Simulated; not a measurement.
Hs+, configuration [Rn] 5f14 6d5 7s2.

All-electron calculation, Dirac Kohn-Sham, BLYP, spin-unpolarised, spherical densities, point nucleus; open shells fill j = l - 1/2 first. Program: a radial shooting solver on a logarithmic mesh with Libxc functionals.

Energy parts (eV):
total: -1169176.71
kinetic: 1633237.76
electron-nucleus: -3205175.06
Hartree: 420616.38
exchange-correlation: -17855.78

Orbitals (lengths in bohr, moments of r in powers of bohr; r(90%) holds 90 % of the orbital's charge):
orbital  occ.  eigenvalue (eV)  r(90%)
1s1/2       2        -174518.3  0.0198
2s1/2       2        -34843.33  0.0692
2p1/2       2        -33715.33  0.0589
2p3/2       4        -24846.40  0.0759
3s1/2       2        -9233.500   0.169
3p1/2       2        -8732.011   0.161
3p3/2       4        -6604.476   0.193
3d3/2       4        -5884.777   0.171
3d5/2       6        -5506.602   0.179
4s1/2       2        -2581.806   0.350
4p1/2       2        -2348.099   0.349
4p3/2       4        -1751.046   0.407
4d3/2       4        -1405.106   0.405
4d5/2       6        -1305.542   0.421
4f5/2       6        -850.4287   0.405
4f7/2       8        -821.6049   0.412
5s1/2       2        -646.3703   0.685
5p1/2       2        -546.1195   0.706
5p3/2       4        -380.5017   0.826
5d3/2       4        -239.5934   0.900
5d5/2       6        -215.8299   0.938
5f5/2       6         -53.4631    1.21
5f7/2       8         -48.9785    1.25
6s1/2       2        -113.5664    1.45
6p1/2       2         -80.2608    1.59
6p3/2       4         -49.6166    1.96
6d3/2       4         -14.7744    2.90
6d5/2       1         -12.6961    3.14
7s1/2       2         -15.4208    3.80

The highest occupied level is 6d5/2 at -12.696 eV. Summed over all electrons, <r^2> = 71.63 bohr^2, which gives a Langevin (diamagnetic) susceptibility term of -56.7 x 10^-6 cm^3/mol. The density falls to 0.001 e/bohr^3 at r = 4.32 bohr.

Time and hardware: the calculation behind this took 0.23 s (wall time) on one thread (processor not recorded).
